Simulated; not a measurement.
Reactions of `B[SiH](F)F`.

Isolated molecules relaxed with PBE0-D4/def2-TZVP; ΔE leaves out vibrations. CCSD(T)/CBS adds triple-zeta CCSD(T) − MP2 to the extrapolated MP2 energy (def2 sets, frozen cores). This one scheme is used for every species, atoms too. Functionals use def2-TZVPP. Open shells (•) are unrestricted, without spin–orbit coupling. Spin–orbit coupling would lower the free atoms: a little for B, F, Si. For Br, Se outer-core shells are correlated without core-valence functions, so the limit isn't a true one: a few kJ/mol of doubt a bond, and 10 to 20 or more in all where bonds break to atoms. Scalar relativity is left out up to krypton. Each species was taken in one conformer, which may not be the lowest. Close contacts that the SMILES don't draw, and that count in the energies: Se···B 2.25 Å in `B[SiH](F)[SeH]`; Br···B 2.66 Å in `B[SiH](F)Br`.

| reaction | CCSD(T)/CBS(def2) (eV) |
| --- | --- |
| `B[SiH](F)F` + `O[SiH2][SiH2]Cl` → `B[SiH2][SiH2]O` + `F[SiH](F)Cl` | -0.31 |
| `B[SiH](F)F` + H₂Se → `B[SiH](F)[SeH]` + H–F | ? |
| `B[SiH](F)F` + `CC(O)F` → `OC(F)[SiH](F)F` + `BC` | -0.24 |
| `B[SiH](F)F` + `C#CO[SiH2]F` → `F[SiH2]O[SiH](F)F` + `BC#C` | -3.46 |
| `B[SiH](F)F` + `CB[SiH2]SC` → `CB[SiH](F)F` + `CB[SiH2]S` | ? |
| `B[SiH](F)F` + HBr → `B[SiH](F)Br` + H–F | 0.44 |
| `B[SiH](F)F` + `O[SiH2]O[SiH2][SiH3]` → `O[SiH2]O[SiH](F)F` + `B[SiH2][SiH3]` | -0.66 |
| `B[SiH](F)F` → B• + 2 F• + 3 H• + Si• | ? |
| `B[SiH](F)F` → `F[Si]F` + BH₃ | 1.20 |
| `B[SiH](F)F` + `O[SiH2]F` → `F[SiH2]O[SiH](F)F` + BH₃ | -1.72 |

Problem. Fill in the missing values. (An estimate is asked.)

Solution. The calculation gave: `B[SiH](F)F` + H₂Se → `B[SiH](F)[SeH]` + H–F: +0.60 eV; `B[SiH](F)F` + `CB[SiH2]SC` → `CB[SiH](F)F` + `CB[SiH2]S`: -0.68 eV; `B[SiH](F)F` → B• + 2 F• + 3 H• + Si•: +26.32 eV.

Largest T1 diagnostic: 0.015, for `F[Si]F`.

Wall-clock times of runs on species here (2 to 14 atoms): PBE0-D4/def2-TZVPP single point (24 runs), 0.15 to 11 s each; PBE0-D4/def2-TZVP relaxation (24 runs), 0.76 s to 2.6 min each; CCSD(T)/def2-TZVPP single point (24 runs), 0.25 s to 10 min each; PBE0-D4/def2-TZVP vibrational analysis (18 runs), 1.2 s to 4.3 min each. They ran on 2 to 4 threads of various AMD EPYC, Arm Neoverse and Intel Xeon processors (where recorded). Some hosts were shared, and the program was a development build.
